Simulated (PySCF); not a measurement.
Members of one series of related molecules.

All values: CAM-B3LYP/def2-SVPD (PySCF) at PBE0-D3(BJ)/def2-SVP geometries, gas phase, one conformer each. Core orbitals are frozen in the response; Δα² is half the sum of the squared differences of the principal polarisabilities. The calculation is non-relativistic, for bromine too.

Problem. Rank by dipole moment, lowest first.
A. `[BH2:1][CH2:2][BH:3][CH2:4][CH2:5][CH3:6]` with H–B1–C2–B3 -93° and 84°, B1–C2–B3–C4 93°, C2–B3–C4–C5 6°, B3–C4–C5–C6 -177°
B. `[BH2:1][CH2:2][BH:3][CH2:4][C:5]([F:6])([F:7])[F:8]` with H–B1–C2–B3 111° and -67°, B1–C2–B3–C4 -116°, C2–B3–C4–C5 167°
C. `[BH2:1][CH2:2][BH:3][Br:4]` with H–B1–C2–B3 120° and -59°, B1–C2–B3–Br4 -112°
D. `[BH2:1][CH2:2][BH:3][N:4]1[CH2:5][CH2:6][CH2:7][CH2:8]1` with H–B1–C2–B3 -91° and 85°, B1–C2–B3–N4 88°, C2–B3–N4–C5 180°, B3–N4–C5–C6 -161°, N4–C5–C6–C7 -34°, C5–C6–C7–C8 39°, C6–C7–C8–N4 -30°

Solution. A (0.85 D), C (1.38 D), D (2.58 D), B (2.95 D).

Problem. Rank by polarisability anisotropy Δα, lowest first.
A. `[BH2:1][CH2:2][BH:3][c:4]1[cH:5][cH:6][cH:7][cH:8][cH:9]1` with H–B1–C2–B3 -80° and 97°, B1–C2–B3–C4 -91°, C2–B3–C4–C5 4°
B. `[BH2:1][CH2:2][BH:3][CH2:4][C:5]([F:6])([F:7])[F:8]` with H–B1–C2–B3 111° and -67°, B1–C2–B3–C4 -116°, C2–B3–C4–C5 167°
C. `[BH2:1][CH2:2][BH:3][Br:4]` with H–B1–C2–B3 120° and -59°, B1–C2–B3–Br4 -112°
D. `[BH2:1][CH2:2][BH:3][CH2:4][CH2:5][CH3:6]` with H–B1–C2–B3 -93° and 84°, B1–C2–B3–C4 93°, C2–B3–C4–C5 6°, B3–C4–C5–C6 -177°
E. `[BH2:1][CH2:2][BH:3][NH:4][SiH3:5]` with H–B1–C2–B3 92° and -83°, B1–C2–B3–N4 -81°, C2–B3–N4–Si5 179°
F. `[BH2:1][CH2:2][BH:3][N:4]1[CH2:5][CH2:6][CH2:7][CH2:8]1` with H–B1–C2–B3 -91° and 85°, B1–C2–B3–N4 88°, C2–B3–N4–C5 180°, B3–N4–C5–C6 -161°, N4–C5–C6–C7 -34°, C5–C6–C7–C8 39°, C6–C7–C8–N4 -30°

Solution. B (2.37 Å³), D (2.79 Å³), E (3.23 Å³), C (3.49 Å³), F (4.34 Å³), A (9.22 Å³).

Problem. Rank by mean static polarisability, lowest first.
A. `BCBN1CCCC1`
B. `BCBCC(F)(F)F`
C. `BCBC#C`
D. `B(CB)Br`
E. `BCBN[SiH3]`
F. `c1c(BCB)cccc1`

Solution. D (9.34 Å³), C (9.57 Å³), B (9.93 Å³), E (11.41 Å³), A (14.00 Å³), F (16.41 Å³).

All values together:

```tsv
SMILES	formula	μ (D)	HOMO (eV)	LUMO (eV)	α (Å³)	Δα (Å³)	electrons	α per electron (Å³)	ΔSCF removal energy (eV)
BCBc1ccccc1	C7H10B2	1.47	-8.74	-1.16	16.41	9.22	62	0.265	9.38
BCBCC(F)(F)F	C3H7B2F3	2.95	-10.70	-1.00	9.93	2.37	62	0.160	11.66
BCBCCC	C4H12B2	0.85	-9.93	-0.76	11.59	2.79	46	0.252	10.70
BCBC#C	C3H6B2	0.90	-9.35	-1.20	9.57	5.08	34	0.282	10.30
BCBN1CCCC1	C5H13B2N	2.58	-8.47	-0.16	14.00	4.34	60	0.233	9.02
BCBN[SiH3]	CH9B2NSi	1.38	-9.67	-0.41	11.41	3.23	46	0.248	10.38
BCBBr	CH5B2Br	1.38	-9.45	-0.99	9.34	3.49	56	0.167	10.54
```

Conformers: `[BH2:1][CH2:2][BH:3][c:4]1[cH:5][cH:6][cH:7][cH:8][cH:9]1` with H–B1–C2–B3 -80° and 97°, B1–C2–B3–C4 -91°, C2–B3–C4–C5 4°; `[BH2:1][CH2:2][BH:3][CH2:4][C:5]([F:6])([F:7])[F:8]` with H–B1–C2–B3 111° and -67°, B1–C2–B3–C4 -116°, C2–B3–C4–C5 167°; `[BH2:1][CH2:2][BH:3][CH2:4][CH2:5][CH3:6]` with H–B1–C2–B3 -93° and 84°, B1–C2–B3–C4 93°, C2–B3–C4–C5 6°, B3–C4–C5–C6 -177°; `[BH2:1][CH2:2][BH:3][C:4]#[CH:5]` with H–B1–C2–B3 118° and -62°, B1–C2–B3–C4 -107°; `[BH2:1][CH2:2][BH:3][N:4]1[CH2:5][CH2:6][CH2:7][CH2:8]1` with H–B1–C2–B3 -91° and 85°, B1–C2–B3–N4 88°, C2–B3–N4–C5 180°, B3–N4–C5–C6 -161°, N4–C5–C6–C7 -34°, C5–C6–C7–C8 39°, C6–C7–C8–N4 -30°; `[BH2:1][CH2:2][BH:3][NH:4][SiH3:5]` with H–B1–C2–B3 92° and -83°, B1–C2–B3–N4 -81°, C2–B3–N4–Si5 179°; `[BH2:1][CH2:2][BH:3][Br:4]` with H–B1–C2–B3 120° and -59°, B1–C2–B3–Br4 -112°.

Problem. By how much does the ΔSCF value exceed −ε(HOMO) over the species that have both?

Solution. By 0.55 to 1.09 eV, 0.81 eV on average, over 7 species.

Timing: 7 timed runs behind this (TDDFT CAM-B3LYP/def2-SVPD; inputs of 9 to 21 atoms) took 64 s to 12 min of wall time each (median 5.3 min), on one thread of Arm Neoverse N1 or Arm Neoverse V2 (where recorded). Some hosts were shared with other jobs.
